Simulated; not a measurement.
Dispersion coefficients C6 (hartree bohr^6) between ground-configuration atoms and ions, from the Casimir-Polder integral (3/pi) of alpha_A(iw) alpha_B(iw). Calculated with a radial shooting solver on a logarithmic mesh with Libxc functionals: non-relativistic Kohn-Sham, LB94 model potential, spin-polarised, spherical densities, point nucleus; open shells are filled with parallel spins first (spin-orbit coupling, left out, can overturn this in heavy ions). Response by self-consistent Sternheimer equations with the Hartree and adiabatic LDA kernel. For heavy and open-shell atoms this level of theory can miss by tens of per cent.

| C6 | Cm | Cm+ | Cm2+ | Cm3+ | Cm4+ | Cm5+ | Cm6+ |
|---|---|---|---|---|---|---|---|
| Cm | 2660 |  |  |  |  |  |  |
| Cm+ | 1796 | 1232 |  |  |  |  |  |
| Cm2+ | 331.7 | 247.1 | 83.25 |  |  |  |  |
| Cm3+ | 269.4 | 201.8 | 70.65 | 60.16 |  |  |  |
| Cm4+ | 226.1 | 170.0 | 61.13 | 52.20 | 45.39 |  |  |
| Cm5+ | 194.2 | 146.4 | 53.72 | 45.96 | 40.03 | 35.36 |  |
| Cm6+ | 169.7 | 128.2 | 47.78 | 40.95 | 35.72 | 31.58 | 28.23 |

Static polarisabilities (bohr^3): Cm ([Rn] 5f7 6d1 7s2) 164.5, Cm+ ([Rn] 5f7 7s2) 96.87, Cm2+ ([Rn] 5f8) 10.20, Cm3+ ([Rn] 5f7) 8.002, Cm4+ ([Rn] 5f6) 6.572, Cm5+ ([Rn] 5f5) 5.557, Cm6+ ([Rn] 5f4) 4.797. The combination rule 2 Ca Cb / ((alpha_b/alpha_a) Ca + (alpha_a/alpha_b) Cb) gives 222.9 for Cm2+-Cm+, against 247.1 from the integral.

Timing: 7 timed runs behind this needed 4.2 to 9.6 s of wall time each (median 4.6 s), on one thread (processor not recorded).
